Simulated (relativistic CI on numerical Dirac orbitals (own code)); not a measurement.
Electric-dipole transitions in Rn28+

Computed by Dirac-Coulomb-Breit CI, separate exchange-only KLI orbitals for each configuration, model QED, unscaled Slater integrals (own radial code, finite nucleus).

CI space (outside the closed core [Ar] 3d10): 4s²4p⁶4d¹⁰4f¹², 4s²4p⁶4d¹⁰4f¹¹5s, 4s²4p⁶4d¹⁰4f¹⁰5s², 4s²4p⁶4d⁹4f¹³, 4s²4p⁶4d¹⁰4f¹¹5p, 4s²4p⁶4d¹⁰4f¹⁰5s5p, 4s²4p⁶4d⁸4f¹⁴, 4s²4p⁶4d¹⁰4f¹⁰5p², 4s²4p⁶4d¹⁰4f¹¹5d, 4s²4p⁶4d¹⁰4f¹⁰5s5d, 4s²4p⁵4d¹⁰4f¹³, 4s²4p⁶4d⁹4f¹¹5s², 4s²4p⁶4d⁹4f¹²5s, 4s²4p⁶4d¹⁰4f¹¹5f, 4s²4p⁶4d¹⁰4f¹¹6s, 4s4p⁶4d¹⁰4f¹³, 4s²4p⁶4d⁹4f¹²5p, 4s²4p⁶4d¹⁰4f¹¹6p, 4s²4p⁶4d¹⁰4f¹¹5g, 4s²4p⁴4d¹⁰4f¹⁴, 4s²4p⁶4d⁸4f¹³5s, 4s²4p⁶4d¹⁰4f¹¹6d, 4s²4p⁶4d¹⁰4f¹¹7s, 4s²4p⁵4d⁹4f¹⁴, 4s²4p⁶4d¹⁰4f¹¹6g, 4s²4p⁵4d¹⁰4f¹²5s, 4p⁶4d¹⁰4f¹⁴, 4s4p⁶4d¹⁰4f¹¹5s², 4s4p⁶4d⁹4f¹⁴, 4s4p⁶4d⁹4f¹³5s, 4s4p⁶4d¹⁰4f¹²5s, 4s²4p⁴4d¹⁰4f¹³5s, 4s4p⁵4d¹⁰4f¹⁴, 4s4p⁶4d¹⁰4f¹²6s, 4s4p⁶4d¹⁰4f¹²7s. Levels of other configurations are missing.

```tsv
λ vac (nm)	Lower	Upper	A (s⁻¹)	E lower (cm⁻¹)	E upper (cm⁻¹)
11.251	4s²4p⁶4d¹⁰4f¹¹5s ⁵I°8 [14]	4s²4p⁶4d¹⁰4f¹¹5p ⁵I8 [179]	1.30e+11	887606	1776409
11.288	4s²4p⁶4d¹⁰4f¹¹5s ³H°6 [17]	4s²4p⁶4d¹⁰4f¹¹5p ³I7 [187]	1.92e+11	929992	1815866
11.289	4s²4p⁶4d¹⁰4f¹¹5s ⁵G°5 [37]	4s²4p⁶4d¹⁰4f¹¹5p ⁵H6 [224]	1.82e+11	999429	1885276
11.321	4s²4p⁶4d¹⁰4f¹¹5s ⁵I°7 [22]	4s²4p⁶4d¹⁰4f¹¹5p ⁵I7 [195]	1.27e+11	946697	1830023
11.331	4s²4p⁶4d¹⁰4f¹¹5s ³G°4 [18]	4s²4p⁶4d¹⁰4f¹¹5p ³G3 [185]	1.87e+11	930233	1812779
11.333	4s²4p⁶4d¹⁰4f¹¹5s ³H°5 [19]	4s²4p⁶4d¹⁰4f¹¹5p ³G4 [188]	1.59e+11	937657	1820035
11.355	4s²4p⁶4d¹⁰4f¹¹5s ⁵G°6 [28]	4s²4p⁶4d¹⁰4f¹¹5p ⁵H7 [208]	1.90e+11	980857	1861550
11.360	4s²4p⁶4d¹⁰4f¹¹5s ⁵F°5 [16]	4s²4p⁶4d¹⁰4f¹¹5p ³H6 [183]	1.56e+11	922315	1802599
11.362	4s²4p⁶4d¹⁰4f¹¹5s ⁵I°6 [23]	4s²4p⁶4d¹⁰4f¹¹5p ³H5 [196]	1.49e+11	951223	1831315
11.385	4s²4p⁶4d¹⁰4f¹¹5s ⁵I°8 [14]	4s²4p⁶4d¹⁰4f¹¹5p ⁵K9 [178]	2.08e+11	887606	1765938
11.390	4s²4p⁶4d¹⁰4f¹¹5s ⁵F°5 [27]	4s²4p⁶4d¹⁰4f¹¹5p ⁵G6 [203]	1.68e+11	974561	1852519
11.401	4s²4p⁶4d¹⁰4f¹¹5s ⁵I°6 [23]	4s²4p⁶4d¹⁰4f¹¹5p ³I6 [193]	1.20e+11	951223	1828307
11.419	4s²4p⁶4d¹⁰4f¹¹5s ³I°7 [15]	4s²4p⁶4d¹⁰4f¹¹5p ³H6 [181]	1.83e+11	902945	1778714
11.421	4s²4p⁶4d¹⁰4f¹¹5s ⁵I°7 [22]	4s²4p⁶4d¹⁰4f¹¹5p ⁵K8 [191]	1.99e+11	946697	1822280
11.433	4s²4p⁶4d¹⁰4f¹¹5s ³I°7 [15]	4s²4p⁶4d¹⁰4f¹¹5p ³I7 [180]	1.35e+11	902945	1777637
11.449	4s²4p⁶4d¹⁰4f¹¹5s ³I°7 [15]	4s²4p⁶4d¹⁰4f¹¹5p ⁵I8 [179]	7.55e+10	902945	1776409
11.466	4s²4p⁶4d¹⁰4f¹¹5s ³K°8 [36]	4s²4p⁶4d¹⁰4f¹¹5p ³L9 [213]	2.03e+11	994525	1866653
11.547	4s²4p⁶4d¹⁰4f¹¹5s ³L°9 [57]	4s²4p⁶4d¹⁰4f¹¹5p ³M10 [239]	2.01e+11	1035854	1901902
21.243	4s²4p⁶4d¹⁰4f¹¹5s ⁵I°8 [14]	4s²4p⁶4d¹⁰4f¹¹5p ⁵H7 [96]	2.22e+10	887606	1358344
21.494	4s²4p⁶4d¹⁰4f¹¹5s ³I°7 [15]	4s²4p⁶4d¹⁰4f¹¹5p ³K8 [97]	1.81e+10	902945	1368188
```

Terms are leading LS components. Brackets give the number of a level in order of energy, since labels repeat. The list gives strong lines, with weight on those to low levels, without lines whose two gauges differ by over a factor of 2.5, among the lowest 400 of 9968 levels, so that lines to higher ones, which can be the strongest, are missing. Levels whose partners in the same complex of configurations lie outside the list can be far off, and so can their lines. Rates are taken at the computed energies, electric ones in the length gauge.

At this charge energies of transitions that change n are usually good to better than 1 %, and those within a shell (Δn = 0) to a few per cent. Terms inside the open d or f shell come out 10 to 20 % too wide with unscaled integrals.

Q: From the table, what is the radiative lifetime of 4s²4p⁶4d¹⁰4f¹¹5p ⁵I8?

A: The listed rates from this level add up to about 2.06e+11 s⁻¹, 99 % of its decay; with all channels τ = 4.82e-12 s.

LS names give the leading component of a level, which can be under half, so a name can repeat, a term be missing and a line seem to break the LS rules.

Run time: the calculation behind this took 14 s of wall time on one thread (processor not recorded).
